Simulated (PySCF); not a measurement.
**19F chemical shifts**

Theory: shieldings: GIAO PBE0/pcSseg-1, coordinates at the GFN2-xTB level, in PySCF (fast rotation and ring inversion assumed for equivalent nuclei, one conformer, relativity neglected, in vacuum).

Shieldings were converted by a linear fit to measured shifts: 19F: δ = 146.13 − 0.903σ +14.6 on sp3 carbon (rms 6.0 ppm, 223 shifts, 7.0 ppm with the 5 outliers that the fit left out vs CFCl3, solution or neat liquid). A few per cent of atoms miss by over 2 rms, more outside the fitted compound classes.

(1) Give the 19F shifts of `O=C(O)[Si@@H]([SiH3])CCF`.

(2) Order these by 19F shift, lowest first.
A. FCC#CC1=CC[SiH2]1
B. F[C@@H]1C[SiH2][C@H](O[SiH3])O1
C. F/C=C\O[SiH2]OC[SiH3]
D. C#C[Si@@H]1C(F)=C[C@@H]1C
E. C[C@@H](F)[Si@@H](C=O)O[SiH3]

Results:

(1) 
```tsv
compound	environment	δ (ppm)
O=C(O)[Si@@H]([SiH3])CCF	fluorine on an sp3 carbon	-214.2
```

(2) E (-227.0 ppm, fluorine on an sp3 carbon), A (-213.0 ppm, fluorine on an sp3 carbon), C (-176.5 ppm, vinylic fluorine), B (-102.2 ppm, fluorine on an sp3 carbon), D (-87.2 ppm, vinylic fluorine).

Cost: 6 timed runs behind this (PBE0/pcSseg-1 NMR shielding; inputs of 15 to 17 atoms) took 39 to 73 s of wall time each (median 54 s), on one thread of various AMD EPYC and Arm Neoverse processors. The hosts were shared with other jobs.
